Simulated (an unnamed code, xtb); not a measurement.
**C5H11BS: which of two structures lies lower**

We compare X, `CSB(C)C1CC1`, a singlet, with Y, a singlet given by its coordinates. Both are isolated molecules in the gas phase, relaxed with PBE0-D3(BJ)/def2-SVP; the shapes shown needn't be the lowest conformers.

X (Å):

```yaml
atoms:
  - { symbol: C, position_ang: [-0.7443, -1.2046, -0.7114] }
  - { symbol: C, position_ang: [2.4047, 1.4904, 0.5991] }
  - { symbol: C, position_ang: [-0.2016, 1.1284, 1.3783] }
  - { symbol: C, position_ang: [-0.5193, 2.6016, 1.6092] }
  - { symbol: C, position_ang: [0.0273, 1.7929, 2.7238] }
  - { symbol: B, position_ang: [1.0083, 0.7678, 0.4715] }
  - { symbol: S, position_ang: [0.9282, -0.5058, -0.7889] }
  - { symbol: H, position_ang: [-1.5043, -0.4359, -0.9054] }
  - { symbol: H, position_ang: [-0.9341, -1.6760, 0.2625] }
  - { symbol: H, position_ang: [-0.8104, -1.9726, -1.4933] }
  - { symbol: H, position_ang: [2.8910, 1.1649, 1.5358] }
  - { symbol: H, position_ang: [2.2947, 2.5851, 0.6733] }
  - { symbol: H, position_ang: [3.0987, 1.2706, -0.2252] }
  - { symbol: H, position_ang: [-1.0905, 0.4921, 1.3385] }
  - { symbol: H, position_ang: [0.1273, 3.3447, 1.1341] }
  - { symbol: H, position_ang: [-1.5755, 2.8823, 1.6342] }
  - { symbol: H, position_ang: [1.0602, 1.9688, 3.0365] }
  - { symbol: H, position_ang: [-0.6442, 1.5112, 3.5391] }
```

Y (Å):

| atom | x (Å) | y (Å) | z (Å) |
| --- | --- | --- | --- |
| C | -0.9764 | -0.9479 | -1.1674 |
| C | 1.0339 | -0.8829 | 0.6689 |
| C | 0.6361 | 1.2893 | -0.9009 |
| C | 1.2638 | 2.2939 | 0.0179 |
| C | 0.3012 | 1.6703 | -2.2831 |
| B | 0.2731 | -0.2011 | -0.5433 |
| S | 1.6979 | 0.4969 | -2.2180 |
| H | -1.7702 | -0.9607 | -0.3974 |
| H | -0.7485 | -2.0027 | -1.3867 |
| H | -1.4141 | -0.4982 | -2.0701 |
| H | 2.0404 | -0.4811 | 0.8617 |
| H | 1.1166 | -1.9741 | 0.5474 |
| H | 0.4412 | -0.7186 | 1.5878 |
| H | 1.8795 | 3.0263 | -0.5267 |
| H | 0.4629 | 2.8408 | 0.5437 |
| H | 1.8879 | 1.8078 | 0.7796 |
| H | -0.6010 | 1.2679 | -2.7537 |
| H | 0.5850 | 2.6741 | -2.6187 |

Close contacts (Å): C1–B6 1.58, C2–B6 1.59, C3–C4 1.50, C3–C5 1.47, C3–B6 1.58, C3–S7 1.87, C5–S7 1.83, B6–S7 2.31, C1–H8 1.11, C1–H9 1.10, C1–H10 1.10, C2–H11 1.10, C2–H12 1.10, C2–H13 1.11, C4–H14 1.10, C4–H15 1.10, C4–H16 1.10, C5–H17 1.09.

Problem. Estimate which is lower in electronic energy at CCSD(T)/def2-SVP + ΔMP2/def2-TZVPP, and by roughly how much.

Solution. The CCSD(T)/def2-SVP + ΔMP2/def2-TZVPP calculation puts structure X lower, by 0.176 eV.

Level by level:

```tsv
level	geometry	E(Y) − E(X) (eV)	departure from the last row (eV)	job, with rough time for the two
GFN2-xTB	GFN2-xTB	+0.325	+0.149	optimisation
HF/STO-3G	GFN2-xTB	+0.607	+0.431	single point, 0.44 s
r2SCAN-D4/def2-SVP	GFN2-xTB	+0.348	+0.171	single point, 4.3 s
PBE0-D3(BJ)/def2-SVP	PBE0-D3(BJ)/def2-SVP	+0.293	+0.116	optimisation, 92 s
HF/def2-SVP	PBE0-D3(BJ)/def2-SVP	+0.532	+0.356	part of the CCSD(T) run
MP2/def2-SVP	PBE0-D3(BJ)/def2-SVP	+0.251	+0.074	part of the CCSD(T) run
CCSD(T)/def2-SVP	PBE0-D3(BJ)/def2-SVP	+0.298	+0.122	single point
CCSD(T)/def2-SVP + ΔMP2/def2-TZVPP	PBE0-D3(BJ)/def2-SVP	+0.176		single point, 1.8 min
```

The levels shown agree on the order. The largest departure from CCSD(T)/def2-SVP + ΔMP2/def2-TZVPP is that of HF/STO-3G, 0.431 eV. A small imaginary or near-zero mode remains, so no thermal terms are given. The last row adds to CCSD(T) the change of the MP2 difference between the two basis sets, here −0.122 eV.

The correlated steps freeze 11 core orbitals. Programs: unnamed code, xtb 6.7.1; the last row on 4 threads of Arm Neoverse V1 on a shared host.
